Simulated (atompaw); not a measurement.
**Building the PAW (atompaw) potential for Ge (Z = 32) (PBEsol, scalar-relativistic).**

```json
{"Element": "germanium (Ge)", "Generator": "atompaw 4.2.0.5", "Type": "PAW", "Functional": "PBEsol", "Relativity": "scalar-relativistic", "Frozen core": "[Ar] 3d10", "Valence charge": "4", "Reference configuration": "4s1.75 4p2.25", "Partial waves": "4s (bound): rc 1.50 bohr; 4s channel at 1 Ry: rc 1.80 bohr; 4p (bound): rc 1.80 bohr; 4p channel at 5.1 Ry: rc 1.80 bohr; 4d channel at 0.45 Ry: rc 1.80 bohr", "Local potential": "bessel scheme, radius 1.45 bohr", "Core correction": "smooth core density matched at 1.25 bohr", "Augmentation charge": "gaussian compensation charge, radius 1.70 bohr; PAW radius 1.80 bohr; waves and projectors: modrrkj vanderbiltortho"}
```

Problem. Is a potential produced?

Solution. No. atompaw 4.2.0.5 stopped with "atompaw: The overlap operator has at least one negative eigenvalue!": the overlap operator built from these waves and projectors is not positive definite.

Timing: the atompaw run behind this lasted 5.5 s of wall time on one thread (processor not recorded).
